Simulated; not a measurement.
Species: Np20+. Configuration: [Xe] 4f14 5d5.

All-electron calculation, scalar-relativistic Kohn-Sham, LDA (Slater exchange, VWN5 correlation), spin-polarised, spherical densities, finite nucleus; open shells are filled with parallel spins first (spin-orbit coupling, left out, can overturn this in heavy ions); Fermi nuclear charge, rms radius 5.7436 fm. Program: a radial shooting solver on a logarithmic mesh with Libxc functionals.

Energy parts (hartree):
| part | energy |
|---|---|
| total | -28597.2224 |
| kinetic | 33749.8771 |
| electron-nucleus | -71336.3543 |
| Hartree | 9439.4369 |
| exchange-correlation | -450.1821 |

Orbitals (lengths in bohr, moments of r in powers of bohr; r(max) is where P^2 peaks):
| orbital | occ. | eigenvalue (hartree) | <1/r> | <r^4> | r(max) |
|---|---|---|---|---|---|
| 1s up | 1 | -4386.974 | 124.9 | 1.854e-07 | 0.007980 |
| 1s down | 1 | -4386.972 | 124.9 | 1.854e-07 | 0.007980 |
| 2s up | 1 | -836.9082 | 29.45 | 0.00002525 | 0.04755 |
| 2s down | 1 | -836.8603 | 29.45 | 0.00002525 | 0.04755 |
| 2p up | 3 | -696.2695 | 24.48 | 0.00002317 | 0.04072 |
| 2p down | 3 | -696.2272 | 24.48 | 0.00002317 | 0.04072 |
| 3s up | 1 | -223.8962 | 10.85 | 0.0008888 | 0.1346 |
| 3s down | 1 | -223.8693 | 10.85 | 0.0008887 | 0.1346 |
| 3p up | 3 | -184.9311 | 9.459 | 0.001066 | 0.1376 |
| 3p down | 3 | -184.9028 | 9.459 | 0.001065 | 0.1376 |
| 3d up | 5 | -151.5484 | 8.769 | 0.0008223 | 0.1124 |
| 3d down | 5 | -151.5097 | 8.768 | 0.0008223 | 0.1124 |
| 4s up | 1 | -68.92359 | 4.755 | 0.01771 | 0.2991 |
| 4s down | 1 | -68.87578 | 4.755 | 0.01770 | 0.2992 |
| 4p up | 3 | -56.14675 | 4.177 | 0.02457 | 0.3200 |
| 4p down | 3 | -56.09828 | 4.178 | 0.02451 | 0.3200 |
| 4d up | 5 | -43.46070 | 3.780 | 0.03040 | 0.3226 |
| 4d down | 5 | -43.40435 | 3.782 | 0.03024 | 0.3226 |
| 4f up | 7 | -30.10098 | 3.448 | 0.03299 | 0.2785 |
| 4f down | 7 | -30.04172 | 3.453 | 0.03260 | 0.2784 |
| 5s up | 1 | -26.79237 | 2.224 | 0.2748 | 0.6121 |
| 5s down | 1 | -26.58093 | 2.233 | 0.2726 | 0.6105 |
| 5p up | 3 | -22.55482 | 1.960 | 0.4098 | 0.6736 |
| 5p down | 3 | -22.31892 | 1.966 | 0.4084 | 0.6719 |
| 5d up | 5 | -18.01345 | 1.722 | 0.6347 | 0.7400 |
| 5d down | 0 | -17.76867 | 1.723 | 0.6380 | 0.7384 |

The highest occupied level is 5d up at -490.17 eV. The density falls to 0.001 e/bohr^3 at r = 1.76 bohr. The electron density at the nucleus is 7.432e+06 e/bohr^3 (large components only). The spin density at the nucleus is -106.83 e/bohr^3 (1s -5.60, 2s -22.62, 3s -0.29, 4s 10.71, 5s -89.03). Summed over all electrons, <r^2> = 12.30 bohr^2, which gives a Langevin (diamagnetic) susceptibility term of -9.74 x 10^-6 cm^3/mol. Spin moment in Bohr magnetons: 5. For comparison, the ionisation energy in NIST's Atomic Spectra Database is 495 eV (theoretical). In exact Kohn-Sham theory the highest level is minus the ionisation energy; the functional's error, spin-orbit coupling or QED terms that a run lacks, the filling of open shells and the uncertainty of a tabulated value can all part the two.

The run behind this took 0.27 s of wall time on one thread (processor not recorded).
